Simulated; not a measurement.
Reactions of `C=[CH][InH2]`.

Calculated with an electronic-structure code (gas phase, PBE0-D4/def2-TZVP geometries, no zero-point term in ΔE). CBS: MP2 limit from def2 TZ/QZ plus the TZ coupled-cluster correction, frozen cores. This one scheme is used for every species, atoms too. DFT in def2-TZVPP. No spin–orbit coupling; open shells (•) take unrestricted orbitals. Spin–orbit coupling would lower the free atoms: a little for C; strongly for In. def2 core potentials past Kr. Bonds to Br, Ge, In, Se are less sure, by a few kJ/mol each and by 10 to 20 or more in all where they break to atoms, as the def2 sets lack core-valence functions. Scalar relativity is left out up to krypton. Each species was taken in one conformer, which may not be the lowest.

| reaction | B2PLYP (kJ/mol) | CCSD/CBS(def2) (kJ/mol) | CCSD(T)/CBS(def2) (kJ/mol) |
| --- | --- | --- | --- |
| `C=[CH][InH2]` + dimethylamine → `C[N](C)[InH2]` + ethylene | -37 | -39 | -42 |
| `C=[CH][InH2]` + `[NH2][GeH2][F]` → `C=C[NH][GeH2][F]` + `[InH3]` | 25 | 33 | 33 |
| `C=[CH][InH2]` + H₂ → `[InH3]` + ethylene | -36 | -34 | -28 |
| `C=[CH][InH2]` + `BC` → `C[BH][InH2]` + ethylene | -1 | -4 | -3 |
| `C=[CH][InH2]` + `[SiH3]N[SiH2]Cl` → `C=CN([SiH3])[SiH2]Cl` + `[InH3]` | 47 | 50 | 48 |
| `C=[CH][InH2]` + `BO[Si](F)(F)Br` → `F[Si](F)(Br)[O][InH2]` + `BC=C` | 6 | 4 | 4 |
| `C=[CH][InH2]` + H₂Se → `[SeH][InH2]` + ethylene | -140 | -141 | -139 |
| `C=[CH][InH2]` + NH₃ → `[NH2][InH2]` + ethylene | -39 | -38 | -37 |
| `C=[CH][InH2]` → 2 C• + 5 H• + In• | 2565 | 2566 | 2603 |
| `C=[CH][InH2]` + `[AlH2][SiH2]C[SiH3]` → `[SiH3][CH2][InH2]` + `C=C[SiH2][AlH2]` | 1 | 2 | 5 |

Largest T1 diagnostic: 0.017, for `C[N](C)[InH2]`.

Wall-clock times of runs on species here (2 to 14 atoms): PBE0-D4/def2-TZVPP single point (22 runs), 0.05 to 10 s each on 2 to 4 threads, plus one NVIDIA H100 GPU for one of the runs; PBE0-D4/def2-TZVP vibrational analysis (19 runs), 0.15 s to 3.4 min each on 2 to 4 threads, plus one NVIDIA H100 GPU for one of the runs. They ran on various AMD EPYC and Arm Neoverse processors (where recorded). Some hosts and some GPUs were shared with other jobs. The program was a development build.
